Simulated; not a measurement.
Reactions of FH8NSi3 (`F[SiH2]N([SiH3])[SiH3]`).

Program: an electronic-structure code. Geometries: PBE0-D4/def2-TZVP. ΔE: electronic, gas phase. CCSD(T)/CBS is the MP2 limit (def2-TZVPP, def2-QZVPP) plus CCSD(T) − MP2 in def2-TZVPP, frozen cores. This one scheme is used for every species. Functionals use def2-TZVPP. B3LYP here is the variant with VWN-RPA as its local correlation; programs differ in this. For As, Ge outer-core shells are correlated without core-valence functions, which leaves a few kJ/mol of doubt a bond. Scalar relativity is left out up to krypton. One conformer a species, not always the lowest.

```tsv
reaction	CCSD(T)/CBS(def2) (kJ/mol)
`F[SiH2]N([SiH3])[SiH3]` + `CN[SiH3]` → `CN[SiH2][SiH3]` + `F[SiH2]N[SiH3]`	58
`F[SiH2]N([SiH3])[SiH3]` + `[SiH3][NH][GeH3]` → `[SiH3][N]([SiH3])[GeH3]` + `F[SiH2]N[SiH3]`	?
`F[SiH2]N([SiH3])[SiH3]` + `OC(O)O` → `OC(O)O[SiH3]` + `F[SiH2]N[SiH3]`	-31
`F[SiH2]N([SiH3])[SiH3]` + `CO[SiH](O)F` → `CO[SiH](F)O[SiH2]F` + `[SiH3]N[SiH3]`	-47
`F[SiH2]N([SiH3])[SiH3]` + `O[Si](Cl)(Cl)Cl` → `[SiH3]O[Si](Cl)(Cl)Cl` + `F[SiH2]N[SiH3]`	-52
`F[SiH2]N([SiH3])[SiH3]` + `N[AsH2]` → `N[AsH][SiH3]` + `F[SiH2]N[SiH3]`	?
`F[SiH2]N([SiH3])[SiH3]` + `C[SiH2]N` → `C[SiH2]N[SiH2]F` + `[SiH3]N[SiH3]`	-4
`F[SiH2]N([SiH3])[SiH3]` + `N[SiH](F)F` → `F[SiH2]N[SiH](F)F` + `[SiH3]N[SiH3]`	5
`F[SiH2]N([SiH3])[SiH3]` + `BC(=C)O` → `BC(=C)O[SiH2]F` + `[SiH3]N[SiH3]`	?
`F[SiH2]N([SiH3])[SiH3]` + `C=C[SiH2]O` → `C=C[SiH2]O[SiH3]` + `F[SiH2]N[SiH3]`	-52
```

(1) Fill in the missing values. (An estimate is asked.)

Largest T1 diagnostic: 0.013, for `BC(=C)O`.

Answers

(1) Computed: `F[SiH2]N([SiH3])[SiH3]` + `[SiH3][NH][GeH3]` → `[SiH3][N]([SiH3])[GeH3]` + `F[SiH2]N[SiH3]`: -7.0 kJ/mol; `F[SiH2]N([SiH3])[SiH3]` + `N[AsH2]` → `N[AsH][SiH3]` + `F[SiH2]N[SiH3]`: +28.5 kJ/mol; `F[SiH2]N([SiH3])[SiH3]` + `BC(=C)O` → `BC(=C)O[SiH2]F` + `[SiH3]N[SiH3]`: -17.5 kJ/mol.

Wall times of runs on species here (6 to 13 atoms): PBE0-D4/def2-TZVPP single point (23 runs), 1.3 to 15 s each on 2 to 4 threads, plus one NVIDIA H100 GPU for 2 of the runs; PBE0-D4/def2-TZVP vibrational analysis (18 runs), 45 s to 6.5 min each on 2 to 4 threads, plus one NVIDIA H100 GPU for one of the runs. They ran on various AMD EPYC, Arm Neoverse and Intel Xeon processors (where recorded). Some hosts and some GPUs were shared with other jobs. The program was a development build.
